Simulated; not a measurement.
# What each rung costs, and what it gives

Saddle point of CH9NOSi, closed shell (CH₆OSi ([CH3][SiH2][OH]) + NH₃ → CH₇NSi ([CH3][SiH2][NH2]) + H₂O; bonds formed: Si1–N7, O2–H6; bonds broken: Si1–O2, H6–N7), PBE0-D4/def2-TZVP structure:

```
13
angstrom
Si -0.3685 -0.4524 0.4508
O -1.0569 0.8110 -1.0138
H 0.2627 -1.6093 1.2172
H -1.7962 -0.6872 0.7741
C 0.6128 0.9605 1.2019
H -0.3588 -0.1008 -1.5988
N 0.1437 -1.1276 -1.2346
H -0.7467 1.7175 -1.0111
H 0.0507 1.8959 1.2201
H 1.5238 1.1315 0.6177
H 0.9244 0.7089 2.2175
H 1.1403 -1.2643 -1.3456
H -0.3312 -1.9836 -1.4955
```

Barriers are electronic and count from the start structure reached by relaxing down the imaginary mode.

Program: an electronic-structure code. Basis: as named in each row. Cores are frozen in the correlated methods. B3LYP uses VWN-RPA correlation. Extrapolation: Hartree–Fock as exp(−7.88 √X), correlation as X^−2.97.

Times are rough, for one single point on 4 threads of a shared host (Arm Neoverse V1).

The estimate by CCSD(T) at an estimated basis limit (MP2 extrapolated from triple and quadruple zeta, plus CCSD(T) − MP2 in triple zeta) is 148.8 kJ/mol.

| method | basis | time (s) | barrier (kJ/mol) | method less estimate |
| --- | --- | --- | --- | --- |
| HF | STO-3G | under 1 | 187.3 | 38.5 |
| PBE-D4 | STO-3G | under 1 | 2.1 | -146.7 |
| SPW92 | def2-SVP | under 1 | 67.7 | -81.0 |
| B3LYP-D4 | 6-31G | under 1 | 79.3 | -69.5 |
| PBE-D4 | def2-SVP | under 1 | 101.5 | -47.3 |
| PBE0-D4 | def2-SVP | under 1 | 116.2 | -32.6 |
| SPW92 | def2-TZVPP | 1 | 86.6 | -62.2 |
| PBE-D4 | def2-TZVPP | 2 | 118.8 | -30.0 |
| BLYP-D4 | def2-TZVPP | 2 | 138.3 | -10.5 |
| B3LYP-D4 | def2-TZVPP | 3 | 147.2 | -1.5 |
| BHLYP-D4 | def2-TZVPP | 3 | 163.8 | 15.0 |
| PBE0-D4 | def2-TZVPP | 3 | 132.1 | -16.7 |
| CAM-B3LYP-D4 | def2-TZVPP | 4 | 147.3 | -1.4 |
| wB97M-V | def2-SVP | 4 | 126.5 | -22.3 |
| r2SCAN-D4 | def2-TZVPP | 4 | 132.6 | -16.1 |
| CCSD(T) | def2-SVP | 6 | 145.2 | -3.6 |
| r2SCAN0-D4 | def2-TZVPP | 6 | 141.1 | -7.7 |
| B2PLYP | def2-TZVPP | 7 | 151.0 | 2.2 |
| PBE-QIDH | def2-TZVPP | 7 | 141.6 | -7.2 |
| RPA on PBE | def2-TZVPP | 7 | 149.1 | 0.3 |
| wB97X-V | def2-TZVPP | 8 | 145.6 | -3.1 |
| B97M-V | def2-TZVPP | 10 | 151.2 | 2.4 |
| wB97M-V | def2-TZVPP | 10 | 143.7 | -5.0 |
| MP2 | def2-QZVPP | 43 | 142.9 | -5.8 |
| CCSD(T) | def2-TZVPP | 190 | 149.6 | 0.9 |

All methods are single points on the PBE0-D4 structures.

T1 diagnostic: at most 0.011.

Labels in which every atom is bracketed show which atoms are joined, not bond orders.
